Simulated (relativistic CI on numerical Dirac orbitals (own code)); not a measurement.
**Forbidden transitions in Db⁵⁵⁺**

These numbers are calculated, not measured: Dirac-Coulomb-Breit CI, separate exchange-only KLI orbitals for each configuration, model QED, unscaled Slater integrals (own radial code, finite nucleus).

Configuration list (outside the closed core [Ar] 3d10): 4s²4p⁶4d¹⁰4f⁴, 4s²4p⁶4d⁹4f⁵, 4s²4p⁶4d¹⁰4f³5s, 4s²4p⁵4d¹⁰4f⁵, 4s²4p⁶4d¹⁰4f³5p, 4s²4p⁶4d¹⁰4f²5s², 4s4p⁶4d¹⁰4f⁵, 4s²4p⁶4d⁹4f⁴5s, 4s²4p⁶4d¹⁰4f²5s5p, 4s²4p⁶4d¹⁰4f³5d, 4s²4p⁶4d⁹4f³5s², 4s²4p⁶4d¹⁰4f²5s5d, 4s²4p⁶4d¹⁰4f²5p², 4s²4p⁶4d¹⁰4f³5f, 4p⁶4d¹⁰4f⁶, 4s²4p⁶4d¹⁰4f²5p5d, 4s²4p⁶4d¹⁰4f³5g, 4s²4p⁶4d¹⁰4f³6s, 4s²4p⁵4d¹⁰4f³5s², 4s²4p⁶4d¹⁰4f³6d. Levels of other configurations are missing.

```
λ vac (nm)                   Lower                   Upper  Type   A (s⁻¹)  log gf
    22.994   4s²4p⁶4d¹⁰4f⁴ ³H4 [1]  4s²4p⁶4d¹⁰4f⁴ ³G5 [19]    M1  1.28e+04   -5.95
    26.239   4s²4p⁶4d¹⁰4f⁴ ³F2 [2]  4s²4p⁶4d¹⁰4f⁴ ⁵D2 [21]    M1  2.28e+04   -5.93
    28.349   4s²4p⁶4d¹⁰4f⁴ ³H4 [1]  4s²4p⁶4d¹⁰4f⁴ ³F4 [15]    M1  1.43e+04   -5.81
    29.702   4s²4p⁶4d¹⁰4f⁴ ⁵I5 [4]  4s²4p⁶4d¹⁰4f⁴ ³H5 [35]    M1  1.10e+04   -5.80
    31.475   4s²4p⁶4d¹⁰4f⁴ ³H4 [1]  4s²4p⁶4d¹⁰4f⁴ ³I5 [14]    M1  2.26e+04   -5.43
    33.906   4s²4p⁶4d¹⁰4f⁴ ⁵I4 [5]  4s²4p⁶4d¹⁰4f⁴ ³F4 [33]    M1  5.71e+04   -5.05
    34.263   4s²4p⁶4d¹⁰4f⁴ ⁵I5 [4]  4s²4p⁶4d¹⁰4f⁴ ⁵I5 [26]    M1  9.57e+04   -4.73
    34.578   4s²4p⁶4d¹⁰4f⁴ ⁵I5 [4]  4s²4p⁶4d¹⁰4f⁴ ³H4 [25]    M1  1.06e+05   -4.77
    34.850   4s²4p⁶4d¹⁰4f⁴ ³K6 [7]  4s²4p⁶4d¹⁰4f⁴ ³I6 [36]    M1  7.48e+04   -4.75
    34.920   4s²4p⁶4d¹⁰4f⁴ ³K6 [7]  4s²4p⁶4d¹⁰4f⁴ ³H5 [35]    M1  7.96e+04   -4.80
    35.261   4s²4p⁶4d¹⁰4f⁴ ³H4 [1]  4s²4p⁶4d¹⁰4f⁴ ⁵G3 [12]    M1  1.64e+04   -5.67
    36.862   4s²4p⁶4d¹⁰4f⁴ ³H4 [1]   4s²4p⁶4d¹⁰4f⁴ ³G3 [9]    M1  9.33e+04   -4.88
    37.588   4s²4p⁶4d¹⁰4f⁴ ⁵F1 [6]  4s²4p⁶4d¹⁰4f⁴ ³P1 [29]    M1  1.63e+05   -4.99
    37.696   4s²4p⁶4d¹⁰4f⁴ ³G3 [9]  4s²4p⁶4d¹⁰4f⁴ ³F4 [33]    M1  7.97e+04   -4.82
    37.968   4s²4p⁶4d¹⁰4f⁴ ³L7 [8]  4s²4p⁶4d¹⁰4f⁴ ³L8 [32]    M1  9.92e+04   -4.44
    38.578   4s²4p⁶4d¹⁰4f⁴ ⁵I4 [5]  4s²4p⁶4d¹⁰4f⁴ ⁵I5 [26]    M1  2.82e+05   -4.16
    38.979   4s²4p⁶4d¹⁰4f⁴ ⁵I4 [5]  4s²4p⁶4d¹⁰4f⁴ ³H4 [25]    M1  3.50e+05   -4.14
    39.500  4s²4p⁶4d¹⁰4f⁴ ³M8 [10]  4s²4p⁶4d¹⁰4f⁴ ³M9 [30]    M1  2.05e+05   -4.04
    39.532  4s²4p⁶4d¹⁰4f⁴ ⁵G3 [12]  4s²4p⁶4d¹⁰4f⁴ ³F4 [33]    M1  9.63e+04   -4.69
    39.761   4s²4p⁶4d¹⁰4f⁴ ⁵F1 [6]  4s²4p⁶4d¹⁰4f⁴ ⁵F2 [27]    M1  2.90e+05   -4.46
    40.013  4s²4p⁶4d¹⁰4f⁴ ⁵G2 [11]  4s²4p⁶4d¹⁰4f⁴ ⁵S2 [31]    M1  1.11e+05   -4.88
    41.386   4s²4p⁶4d¹⁰4f⁴ ³H4 [1]   4s²4p⁶4d¹⁰4f⁴ ⁵I4 [5]    M1  2.53e+05   -4.23
    41.399   4s²4p⁶4d¹⁰4f⁴ ³K6 [7]  4s²4p⁶4d¹⁰4f⁴ ⁵I5 [26]    M1  1.64e+04   -5.33
    41.620   4s²4p⁶4d¹⁰4f⁴ ⁵I5 [4]  4s²4p⁶4d¹⁰4f⁴ ⁵I6 [22]    M1  5.38e+05   -3.74
    41.655   4s²4p⁶4d¹⁰4f⁴ ³G3 [9]  4s²4p⁶4d¹⁰4f⁴ ³G3 [28]    M1  1.35e+05   -4.61
    41.831   4s²4p⁶4d¹⁰4f⁴ ³F2 [2]  4s²4p⁶4d¹⁰4f⁴ ³P2 [13]    M1  5.14e+04   -5.17
    42.346   4s²4p⁶4d¹⁰4f⁴ ³G3 [9]  4s²4p⁶4d¹⁰4f⁴ ⁵F2 [27]    M1  8.96e+04   -4.92
    42.416  4s²4p⁶4d¹⁰4f⁴ ⁵G2 [11]  4s²4p⁶4d¹⁰4f⁴ ³G3 [28]    M1  2.52e+05   -4.32
    43.648  4s²4p⁶4d¹⁰4f⁴ ³P2 [13]  4s²4p⁶4d¹⁰4f⁴ ⁵S2 [31]    M1  2.45e+05   -4.46
    43.759  4s²4p⁶4d¹⁰4f⁴ ³I5 [14]  4s²4p⁶4d¹⁰4f⁴ ³I6 [36]    M1  8.10e+04   -4.52
    43.870  4s²4p⁶4d¹⁰4f⁴ ³I5 [14]  4s²4p⁶4d¹⁰4f⁴ ³H5 [35]    M1  1.17e+05   -4.43
    44.073   4s²4p⁶4d¹⁰4f⁴ ³G3 [9]  4s²4p⁶4d¹⁰4f⁴ ³H4 [25]    M1  1.34e+05   -4.46
    44.197   4s²4p⁶4d¹⁰4f⁴ ³F2 [2]  4s²4p⁶4d¹⁰4f⁴ ⁵G3 [12]    M1  3.10e+05   -4.20
    44.331  4s²4p⁶4d¹⁰4f⁴ ³P2 [13]  4s²4p⁶4d¹⁰4f⁴ ³P1 [29]    M1  1.57e+05   -4.86
    44.677  4s²4p⁶4d¹⁰4f⁴ ⁵G3 [12]  4s²4p⁶4d¹⁰4f⁴ ⁵F2 [27]    M1  9.83e+04   -4.83
    44.968   4s²4p⁶4d¹⁰4f⁴ ³L7 [8]  4s²4p⁶4d¹⁰4f⁴ ³M8 [24]    M1  8.85e+04   -4.34
    45.821   4s²4p⁶4d¹⁰4f⁴ ³F2 [2]  4s²4p⁶4d¹⁰4f⁴ ⁵G2 [11]    M1  1.38e+05   -4.66
    45.924   4s²4p⁶4d¹⁰4f⁴ ³K6 [7]  4s²4p⁶4d¹⁰4f⁴ ⁵I7 [23]    M1  1.89e+05   -4.05
    46.033  4s²4p⁶4d¹⁰4f⁴ ³M8 [10]  4s²4p⁶4d¹⁰4f⁴ ³M8 [24]    M1  1.90e+05   -3.99
    47.601   4s²4p⁶4d¹⁰4f⁴ ³L7 [8]  4s²4p⁶4d¹⁰4f⁴ ⁵I7 [23]    M1  1.20e+05   -4.22
    47.852   4s²4p⁶4d¹⁰4f⁴ ³H4 [1]   4s²4p⁶4d¹⁰4f⁴ ⁵I5 [4]    M1  3.19e+05   -3.92
    50.356   4s²4p⁶4d¹⁰4f⁴ ³F2 [2]   4s²4p⁶4d¹⁰4f⁴ ⁵F1 [6]    M1  1.50e+05   -4.77
    50.442   4s²4p⁶4d¹⁰4f⁴ ³P0 [3]  4s²4p⁶4d¹⁰4f⁴ ⁵D1 [16]    M1  1.96e+05   -4.65
    52.643   4s²4p⁶4d¹⁰4f⁴ ³K6 [7]  4s²4p⁶4d¹⁰4f⁴ ⁵I6 [22]    M1  5.14e+04   -4.56
    54.605  4s²4p⁶4d¹⁰4f⁴ ³I5 [14]  4s²4p⁶4d¹⁰4f⁴ ⁵I5 [26]    M1  5.32e+04   -4.58
```

Terms are leading LS components. Brackets give the number of a level in order of energy, since labels repeat. The list gives strong lines, with weight on those to low levels, among the lowest 400 of 9864 levels, so that lines to higher ones, which can be the strongest, are missing. Levels whose partners in the same complex of configurations lie outside the list can be far off, and so can their lines. Rates are taken at the computed energies, electric ones in the length gauge.

At this charge energies of transitions that change n are usually good to better than 1 %, and those within a shell (Δn = 0) to a few per cent.

LS names give the leading component of a level, which can be under half, so a name can repeat, a term be missing and a line seem to break the LS rules.

Timing: the run behind this needed 12 s on one thread (processor not recorded).
